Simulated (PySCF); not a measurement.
C₆H₉FOSi.
Atom-mapped SMILES: `[CH3:1][SiH:2]([CH3:3])[c:4]1[o:5][cH:6][cH:7][c:8]1[F:9]`

A calculation gives these core lines: C 1s: 289.98 (area 2), 290.63 (area 1), 290.95 (area 1), 291.72 (area 1), 292.57 (area 1) eV; O 1s: 539.89 eV; F 1s: 693.23 eV; Si 1s: 1846.09 eV; Si 2p3/2: 106.27 eV.

Method used: PySCF 2.14.0, delta-SCF UKS SCAN, pcX-2 on the ionised atom, pcseg-1 elsewhere, spin-free X2C. Geometry: PBE0-D3(BJ)/def2-SVP, one conformer, isolated molecule.

Question: Assign the C 1s lines to atoms.

Answer: 289.98 eV: C1/C3 (Si-methyl carbon); 290.63 eV: C7 (aromatic CH carbon); 290.95 eV: C4 (substituted aromatic carbon); 291.72 eV: C6 (aromatic CH next to a ring oxygen); 292.57 eV: C8 (aromatic C–F carbon). Lowest listed C 1s: C1/C3, bonded to 3 H and Si. Highest, 2.59 eV above it: C8, bonded to F and 2 C (aromatic in the SMILES). Summing the Pauling electronegativity differences to the bonded atoms, each weighted by its formal bond order, gives -1.70 for the lowest site and +1.43 for the highest; no listed site has a larger sum than the highest.

Bonded neighbours of each site: C1/C3: 3 H and Si; Si2: 3 C and H; C4: O (aromatic in the SMILES), C (aromatic in the SMILES) and Si; O5: 2 C (aromatic in the SMILES); C6: O (aromatic in the SMILES), C (aromatic in the SMILES) and H; C7: 2 C (aromatic in the SMILES) and H; C8: F and 2 C (aromatic in the SMILES); F9: C.

Question: What is the C 1s shift of C1/C3 against C6?

Answer: 289.98 − 291.72 = -1.74 eV, or -168 kJ/mol.

Topologically equivalent atoms share the value of their first member; where this conformer doesn't relate them by symmetry, their own values could differ. Spin–orbit and ligand-field terms were added within each 2p shell after the spin-free SCF. 2p1/2 minus 2p3/2 (ligand field included): Si 0.62 eV.

The values belong to the conformer `[CH3:1][SiH:2]([CH3:3])[c:4]1[o:5][cH:6][cH:7][c:8]1[F:9]`: C1–Si2–C4–O5 60°.

Cost: the PySCF run behind this (18 atoms in its input) took 4.7 min on one thread of Arm Neoverse N1, with a peak memory of 0.8 GiB. The host was shared with other jobs, which can slow a run.
